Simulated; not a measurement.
Values are calculated unless marked as measured or tabulated.
Exchange energies: the exact (Fock) value of the Kohn-Sham orbitals and density-functional approximations, as 100 (|E| - |E exact|)/|E exact|, negative where the magnitude is too small. Species: Po4+ [Hg]; Cr [Ar] 3d5 4s1; Hf4+ [Xe] 4f14. Code: a radial shooting solver on a logarithmic mesh with Libxc functionals. Model: non-relativistic Kohn-Sham, LDA (Slater exchange, Perdew-Wang correlation), spin-polarised, spherical densities, point nucleus. Every spin shell is full or empty, so the densities are truly spherical. Functionals are evaluated on that one density, not self-consistently.

| functional | Po4+ | Cr | Hf4+ |
|---|---|---|---|
| exact (hartree) | -371.948 | -47.5747 | -288.197 |
| LDA | -3.74 | -6.40 | -3.83 |
| B88 | +0.05 | +0.36 | +0.25 |
| PBEsol | -1.78 | -2.69 | -1.70 |
| RPBE | -0.24 | +0.23 | -0.04 |
| PW91 | +0.03 | +0.29 | +0.23 |
| OPTX | +1.94 | +0.70 | +1.95 |
| B86b | -0.02 | +0.41 | +0.19 |
| EV93 | -0.53 | +0.82 | -0.29 |
| APBE | +0.22 | +0.84 | +0.45 |
| r2SCAN | -0.20 | +0.24 | -0.03 |
| Tao-Mo | -0.85 | -0.11 | -0.66 |
| TASK | -1.79 | -2.61 | -1.78 |

Time and hardware: 3 timed runs behind this needed 0.24 to 0.39 s of wall time each, on one thread (processor not recorded).
